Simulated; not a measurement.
## What each rung costs, and what it gives

Saddle point of CH$_{5}$GaOS, closed shell (CH₅GaOS ([CH3][Ga]([OH])[SH]) → CH₃GaS ([CH3][Ga][S]) + H₂O (still joined by a long Ga–O bond); bonds formed: O2–H4; bonds broken: S3–H4; bonds weakened to dative contacts: Ga1–O2), PBE0-D4/def2-TZVP structure:

| atom | x (Å) | y (Å) | z (Å) |
| --- | --- | --- | --- |
| Ga1 | -0.4551 | -0.3808 | -0.0475 |
| O2 | -0.3991 | 0.9463 | -1.4903 |
| S3 | -1.9626 | -1.2855 | -1.2247 |
| H4 | -1.2416 | 0.0691 | -1.8551 |
| C5 | 0.7470 | -0.1459 | 1.4552 |
| H6 | 0.3666 | 1.0765 | -2.0591 |
| H7 | 1.7817 | -0.2309 | 1.1181 |
| H8 | 0.6026 | 0.8482 | 1.8813 |
| H9 | 0.5604 | -0.8969 | 2.2220 |

Barriers are electronic and count from the start structure reached by relaxing down the imaginary mode.

Basis: as named in each row; cores frozen in the correlated methods. Filled d shells of the heavier atoms are correlated. The def2 sets are not built for correlating such inner shells, so the correlated values are less sure here. B3LYP uses VWN-RPA correlation. Extrapolation: Hartree–Fock as exp(−7.88 √X), correlation as X^−2.97.

Times are rough, for one single point on 4 threads of a shared host (AMD EPYC).

The estimate by CCSD(T) at an estimated basis limit (MP2 extrapolated from triple and quadruple zeta, plus CCSD(T) − MP2 in triple zeta) is 1.247 eV.

| method | basis | time (s) | barrier (eV) | method less estimate |
| --- | --- | --- | --- | --- |
| HF | STO-3G | under 1 | 2.029 | 0.782 |
| SPW92 | def2-SVP | 2 | 0.667 | -0.580 |
| PBE-D4 | def2-SVP | 3 | 0.873 | -0.374 |
| PBE-D4 | STO-3G | 3 | 0.589 | -0.659 |
| B3LYP-D4 | 6-31G | 3 | 1.042 | -0.205 |
| PBE0-D4 | def2-SVP | 4 | 1.038 | -0.210 |
| SPW92 | def2-TZVPP | 5 | 0.759 | -0.488 |
| PBE-D4 | def2-TZVPP | 6 | 0.961 | -0.286 |
| BHLYP-D4 | def2-TZVPP | 7 | 1.402 | 0.154 |
| BLYP-D4 | def2-TZVPP | 7 | 1.092 | -0.156 |
| B3LYP-D4 | def2-TZVPP | 8 | 1.209 | -0.038 |
| CAM-B3LYP-D4 | def2-TZVPP | 10 | 1.280 | 0.033 |
| PBE0-D4 | def2-TZVPP | 10 | 1.122 | -0.126 |
| r2SCAN-D4 | def2-TZVPP | 10 | 1.089 | -0.158 |
| RPA on PBE | def2-TZVPP | 11 | 1.289 | 0.042 |
| wB97M-V | def2-SVP | 12 | 1.151 | -0.097 |
| r2SCAN0-D4 | def2-TZVPP | 12 | 1.193 | -0.055 |
| PBE-QIDH | def2-TZVPP | 12 | 1.228 | -0.019 |
| CCSD(T) | def2-SVP | 13 | 1.310 | 0.063 |
| B2PLYP | def2-TZVPP | 15 | 1.234 | -0.013 |
| wB97X-V | def2-TZVPP | 17 | 1.313 | 0.066 |
| B97M-V | def2-TZVPP | 18 | 1.197 | -0.050 |
| wB97M-V | def2-TZVPP | 18 | 1.245 | -0.002 |
| MP2 | def2-QZVPP | 45 | 1.194 | -0.054 |
| CCSD(T) | def2-TZVPP | 210 | 1.292 | 0.045 |

All methods are single points on the PBE0-D4 structures.

No T1 diagnostic of these runs exceeds 0.015.

Labels in which every atom is bracketed show which atoms are joined, not bond orders.
